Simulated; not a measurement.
Isolated molecules relaxed with PBE0-D4/def2-TZVP; ΔE leaves out vibrations. CCSD(T)/CBS is the MP2 limit (def2-TZVPP, def2-QZVPP) plus CCSD(T) − MP2 in def2-TZVPP, frozen cores. This one scheme is used for every species. Functionals use def2-TZVPP. One conformer a species, not always the lowest.

`B[Si](O)(F)OC` + `BO` → `BOB` + `CO[SiH](O)F`  (cleavage of the B–Si bond)

| species | PBE0-D4 energy (Eh) |
| --- | --- |
| `B[Si](O)(F)OC` | -606.15999 |
| `BO` | -101.82921 |
| `BOB` | -127.26260 |
| `CO[SiH](O)F` | -580.77573 |

Task: Work out ΔE.

Result: ΔE = (-127.26260) + (-580.77573) − (-606.15999) − (-101.82921) = -0.04913 Eh = -129.0 kJ/mol. CCSD(T)/CBS gives -138.6 kJ/mol.

Largest T1 diagnostic among the species: 0.014.

From PBE to PBE0 (25 % exact exchange), in def2-TZVPP and without D4, ΔE moves by −6.7 kJ/mol. In def2-TZVPP, CCSD(T) changes the Hartree–Fock value by +20.0 kJ/mol (the triples alone add +1.6 kJ/mol) and MP2 changes it by +12.7 kJ/mol.

Wall times of runs on species here: CCSD(T)/def2-TZVPP single point (4 runs), 2.5 s to 5.5 min each. They ran on 2 to 4 threads of Arm Neoverse V2 or Intel Xeon Platinum 8259CL (where recorded). Some shared hosts; development build.
